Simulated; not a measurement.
Reaction (germylene formation by 1,1-elimination): `C#[C][GeH2][CH2]Cl` → `C#CCCl` + `[GeH2]`

Calculated with an electronic-structure code (gas phase, PBE0-D4/def2-TZVP geometries, no zero-point term in ΔE). CCSD(T)/CBS adds triple-zeta CCSD(T) − MP2 to the extrapolated MP2 energy (def2 sets, frozen cores). Functionals use def2-TZVPP. B3LYP here is the variant with VWN-RPA as its local correlation; programs differ in this. For Ge outer-core shells are correlated without core-valence functions, which leaves a few kJ/mol of doubt a bond. Scalar relativity is left out up to krypton. One conformer a species, not always the lowest.

`C#[C][GeH2][CH2]Cl`:

```xyz
10

C    -1.093    1.201    2.102
C    -0.856    0.826    0.981
Ge   -0.460    0.232   -0.776
C     1.175   -0.854   -0.708
Cl    0.913   -2.343    0.226
H    -1.304    1.529    3.094
H    -0.219    1.459   -1.670
H    -1.624   -0.613   -1.304
H     1.486   -1.139   -1.713
H     1.982   -0.298   -0.233
```

`C#CCCl`:

```xyz
7

C     0.946    1.431   -0.296
C     0.295    0.457   -0.037
C    -0.487   -0.710    0.292
Cl   -0.922   -1.665   -1.158
H     1.523    2.294   -0.530
H     0.066   -1.377    0.953
H    -1.422   -0.430    0.776
```

`[GeH2]`:

```xyz
3

Ge    0.161   -0.593    0.426
H    -1.005   -0.233   -0.600
H     0.844    0.826    0.174
```

(1) Is it downhill or uphill in electronic energy at CCSD(T)/CBS, and by how much? (An estimate is asked.)

(2) What do these levels give: PBE-D4, r2SCAN-D4, B3LYP-D4, ωB97X-V, B3LYP, HF/def2-QZVPP? (Best estimate.)

Largest T1 diagnostic among the species: 0.012.

## Answers

(1) The program gave: Uphill: ΔE = +201.1 kJ/mol.

(2) Computed: PBE-D4 183.1, r2SCAN-D4 203.0, B3LYP-D4 173.1, ωB97X-V 199.1, B3LYP 159.3, HF/def2-QZVPP 165.3 kJ/mol.

The D4 term adds +13.8 kJ/mol with B3LYP and +7.6 kJ/mol with PBE0; it sums over pairs of atoms, weighted by their polarisabilities, and B3LYP, whose exchange is more repulsive, gets the larger term. From PBE to PBE0 (25 % exact exchange), in def2-TZVPP and without D4, ΔE moves by +12.4 kJ/mol. In def2-TZVPP, CCSD(T) changes the Hartree–Fock value by +40.4 kJ/mol (the triples alone add +6.1 kJ/mol) and MP2 changes it by +58.8 kJ/mol.

Wall-clock times of runs on species here (3 to 10 atoms): PBE-D4/def2-TZVPP single point (3 runs), 0.6 to 2.3 s each on 2 to 4 threads; B3LYP-D4/def2-TZVPP single point (3 runs), 0.7 to 5 s each on 2 to 4 threads; wB97X-V/def2-TZVPP single point (3 runs), 1.4 to 8 s each on 2 to 4 threads; CCSD(T)/def2-QZVPP single point, 6.5 s on 2 threads; MP2/def2-QZVPP single point (2 runs), 8.5 to 24 s each on 2 to 4 threads; PBE0-D4/def2-TZVP vibrational analysis (2 runs), 3 to 43 s each on 2 threads. They ran on Arm Neoverse V2 or Intel Xeon Platinum 8581C (where recorded). Some hosts were shared with other jobs. The program was a development build.
